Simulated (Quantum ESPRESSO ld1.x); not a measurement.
The numbers below are computed, except where a source is named.
One sound ld1.x (Quantum ESPRESSO 7.5) input for the californium ion Cf3+ gives E = -32928.077 hartree in 32 iterations:

```
 &input
    zed=98.0,
    iswitch=1,
    rel=1,
    dft='PW',
    config='[Rn] 5f9',
    prefix='ld1',
    max_out_wfc=37,
    file_charge='ld1.rho',
 /
```

Changed or added lines, one case at a time, and what came of them:

- config='[Cd] 5f9': refused. The program stops in el_config with "wrong core: Cd": the cores known are He, Ne, Ar, Kr, Xe, Hg and Rn.
- config='[Rn] 5f9 5g1': refused. The program stops in el_config with "l not found:G": the config string knows s, p, d and f alone.
- config='[Rn] 5f9 7d-1': harmless. A negative occupation marks a state as unused; the result equals that of the sound run.
- dft='HF': refused. The program stops in ld1_setup with "HF not implemented yet": ld1.x has no Hartree-Fock; KLI and OEP are its exact-exchange options.
- atom='Cf': harmless. atom and zed name the same element, and the result equals that of the sound run.
- tr2=1e-22: usable despite the warning. The threshold lies below the rounding noise, so the cycle runs to its limit and warns, but the energy differs from the sound run by less than 1e-5 hartree.
- dx=0.1: inaccurate. The radial step is too large to integrate the orbitals; the run ends without a warning, but the energy is off by -0.4389 hartree against the default mesh.
